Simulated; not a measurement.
Consider the silylene formation by 1,1-elimination: `O[SiH2]C#C[SiH3]` → `C#C[SiH3]` + `O[SiH]`.

Program: an electronic-structure code. Geometries: PBE0-D4/def2-TZVP. ΔE: electronic, gas phase. CBS: MP2 limit from def2 TZ/QZ plus the TZ coupled-cluster correction, frozen cores. This one scheme is used for every species. DFT in def2-TZVPP. Each species was taken in one conformer, which may not be the lowest.

CCSD(T)/CBS gives +54.1 kcal/mol.

(1) Another level gave +54.4 kcal/mol. Which?
A. BHLYP-D4/def2-TZVPP
B. PBE0/def2-TZVPP
C. r2SCAN0-D4/def2-TZVPP
D. CCSD/def2-TZVPP

Largest T1 diagnostic among the species: 0.016.

Answers

(1) B. PBE0 54.4, CCSD/def2-TZVPP 52.4, r2SCAN0-D4 59.2, BHLYP-D4 56.4 kcal/mol.

From PBE to PBE0 (25 % exact exchange), in def2-TZVPP and without D4, ΔE moves by +3.5 kcal/mol. Leaving LDA and LC-ωPBE aside and taking each functional with its dispersion term where it has one, the values, not all of them listed here, spread over 9.8 kcal/mol, from BLYP-D4 to r2SCAN0-D4. LDA lies +6.7 kcal/mol from PBE without D4. At CCSD(T), def2-SVP lies −4.8 kcal/mol from the extrapolated value and def2-TZVPP −1.2 kcal/mol.

CCSD(T)/CBS has its own doubt, a few kJ/mol and more with outer-core shells, so smaller differences from it don't rank the levels.

Wall-clock times of runs on species here (4 to 11 atoms): LC-wPBE/def2-TZVPP single point, 0.4 s on 4 threads; PBE0-D4/def2-TZVP vibrational analysis (3 runs), 6 s to 2.5 min each on 2 to 4 threads. They ran on Arm Neoverse V1 or Arm Neoverse V2 (where recorded). Some hosts were shared, so the times are rough. The program was a development build.
